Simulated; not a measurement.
A set of 12 reactions (group exchange), with CCSD(T)/CBS values in kJ/mol:

```tsv
reaction	ΔE
`CC(F)=[Se]` + `C[O][GeH]([F])[SH]` → `C[O][Ge]([CH3])([F])[SH]` + `FC=[Se]`	-21.1
`C=CS[SiH3]` + `C1O[SiH2][SiH2]1` → `[SiH3][SiH]1CO[SiH2]1` + `C=CS`	45.5
`CC[SiH](O)[SiH3]` + `[NH2][MgH]` → `C[CH2][Mg][NH2]` + `O[SiH2][SiH3]`	28.1
`C[CH2][Cd][Cl]` + `N=C1CC1F` → `C[CH2][Cd][F]` + `N=C1CC1Cl`	48.9
`CC(C)CC(C)(C)C` + `[CH3][Al]([CH3])[F]` → `C[CH2][Al]([CH3])[F]` + `CCCC(C)(C)C`	13.9
`NB(F)[SiH2]Cl` + `C=C[SiH3]` → `NB(F)/C=C/[SiH3]` + `[SiH3]Cl`	-30.8
`N=COBN` + `CC(F)S` → `NBS` + `CC(F)OC=N`	40.3
`BB(C)F` + `C#CC[SiH3]` → `BB(C)C[SiH3]` + `C#CF`	238.3
`C[O][Ga]([Cl])[Cl]` + CH₄ → `C[O][Ga]([CH3])[Cl]` + HCl	113.3
`CO[SiH2][NH][GeH3]` + `[SiH3][GeH2][SiH2][GeH2][GeH3]` → `[GeH3][SiH2][GeH2][SiH2][GeH2][GeH3]` + `CO[SiH2]N`	-20.1
`BB(C)[SiH2]F` + `BCl` → `BB(C)BCl` + `F[SiH3]`	-9.2
`CC[SiH](O)[SiH3]` + `CCC(C)CC` → `C[SiH](O)[SiH3]` + `CCCC(C)CC`	-13.7
```

Gas-phase electronic energies from the program, PBE0-D4/def2-TZVP geometries. CCSD(T)/CBS adds triple-zeta CCSD(T) − MP2 to the extrapolated MP2 energy (def2 sets, frozen cores). This one scheme is used for every species. Functionals use def2-TZVPP. B3LYP here is the variant with VWN-RPA as its local correlation; programs differ in this. Elements past krypton have def2 core potentials. For Cd, Ga, Ge, Mg, Se outer-core shells are correlated without core-valence functions, which leaves a few kJ/mol of doubt a bond. Scalar relativity is left out up to krypton. Each species was taken in one conformer, which may not be the lowest.

**Question.** Give the mean, mean absolute and largest difference (level minus CCSD(T)/CBS, kJ/mol) for: PBE-D4, r2SCAN-D4, ωB97X-V, r2SCAN, PBE0, B3LYP, HF/def2-TZVPP, MP2/def2-TZVPP, CCSD(T)/def2-TZVPP, HF/def2-QZVPP, MP2/def2-QZVPP, SCS-MP2/def2-QZVPP, HF/CBS(def2), MP2/CBS(def2). (An estimate is asked.)

**Answer.** The program gave:
```csv
level,mean,mean absolute,largest
PBE-D4,-2.9,7.3,-21.4
r2SCAN-D4,-0.1,4.5,-9.6
ωB97X-V,1.6,4.3,10.6
r2SCAN,0.0,4.4,8.5
PBE0,-0.7,5.7,-10.3
B3LYP,0.6,3.6,-10.3
HF/def2-TZVPP,8.0,13.9,32.3
MP2/def2-TZVPP,1.1,3.4,6.5
CCSD(T)/def2-TZVPP,0.5,2.0,4.0
HF/def2-QZVPP,7.9,13.8,29.1
MP2/def2-QZVPP,0.8,3.1,7.8
SCS-MP2/def2-QZVPP,1.6,3.8,10.8
HF/CBS(def2),7.9,13.8,28.6
MP2/CBS(def2),0.6,3.1,8.5
```

The largest T1 diagnostic in the set is 0.016, for `FC=[Se]` (customary mark 0.02).

CCSD(T)/CBS is a level of theory with its own doubt, and the functionals carry their triple-zeta basis error, so these figures describe this set and don't rank the functionals.

Wall times of runs on species here (2 to 26 atoms): PBE-D4/def2-TZVPP single point (47 runs), 0.25 to 14 s each on 2 to 6 threads, plus one NVIDIA H100 GPU for 9 of the runs; wB97X-V/def2-TZVPP single point (47 runs), 0.6 to 14 s each on 2 to 6 threads, plus one NVIDIA H100 GPU for 9 of the runs; MP2/def2-QZVPP single point (38 runs), 5.5 to 46 s each on 2 to 6 threads, plus one NVIDIA H100 GPU for 10 of the runs; PBE0-D4/def2-TZVP vibrational analysis (31 runs), 1.5 s to 4.3 min each on 2 to 4 threads. They ran on various AMD EPYC, Arm Neoverse and Intel Xeon processors (where recorded). Some hosts and some GPUs were shared, and the program was a development build.
